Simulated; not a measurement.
Reactions of AlClH₆O₂Si₂ (`[SiH3][O][Al]([Cl])[O][SiH3]`).

Computed with an electronic-structure code on PBE0-D4/def2-TZVP structures; ΔE is electronic, products minus reactants. CCSD(T)/CBS is the MP2 limit (def2-TZVPP, def2-QZVPP) plus CCSD(T) − MP2 in def2-TZVPP, frozen cores. This one scheme is used for every species. Functionals use def2-TZVPP. One conformer a species, not always the lowest.

| reaction | CCSD(T)/CBS(def2) (kJ/mol) |
| --- | --- |
| `[SiH3][O][Al]([Cl])[O][SiH3]` + NH₃ → `[NH2][Al]([O][SiH3])[O][SiH3]` + HCl | ? |
| `[SiH3][O][Al]([Cl])[O][SiH3]` + `O[SiH2][SiH2]O` → `O[SiH2][SiH2]O[SiH3]` + `[OH][Al]([Cl])[O][SiH3]` | 6 |
| `[SiH3][O][Al]([Cl])[O][SiH3]` + H₂O → `[OH][Al]([O][SiH3])[O][SiH3]` + HCl | 29 |
| `[SiH3][O][Al]([Cl])[O][SiH3]` + H₂ → `[SiH3][O][AlH][O][SiH3]` + HCl | 139 |
| `[SiH3][O][Al]([Cl])[O][SiH3]` + `CBNC` → `CBN(C)[SiH3]` + `[OH][Al]([Cl])[O][SiH3]` | 76 |
| `[SiH3][O][Al]([Cl])[O][SiH3]` + H–F → `[F][Al]([O][SiH3])[O][SiH3]` + HCl | -18 |
| `[SiH3][O][Al]([Cl])[O][SiH3]` → `[OH][Al]([Cl])[O][SiH3]` + `[SiH2]` | ? |
| `[SiH3][O][Al]([Cl])[O][SiH3]` + CH₄ → `[CH3][Al]([Cl])[O][SiH3]` + silanol | 155 |

Task: Fill in the missing values. (An estimate is asked.)

Result: the program gave: `[SiH3][O][Al]([Cl])[O][SiH3]` + NH₃ → `[NH2][Al]([O][SiH3])[O][SiH3]` + HCl: +69.4 kJ/mol; `[SiH3][O][Al]([Cl])[O][SiH3]` → `[OH][Al]([Cl])[O][SiH3]` + `[SiH2]`: +344.2 kJ/mol.

Largest T1 diagnostic: 0.014, for `[SiH2]`.

Wall times of runs on species here (2 to 15 atoms): CCSD(T)/def2-QZVPP single point (7 runs), 0.15 to 10 s each on 2 threads; PBE0-D4/def2-TZVP vibrational analysis (19 runs), 0.15 s to 6.1 min each on 2 to 8 threads. They ran on various AMD EPYC, Arm Neoverse and Intel Xeon processors (where recorded). Some hosts were shared with other jobs. The program was a development build.
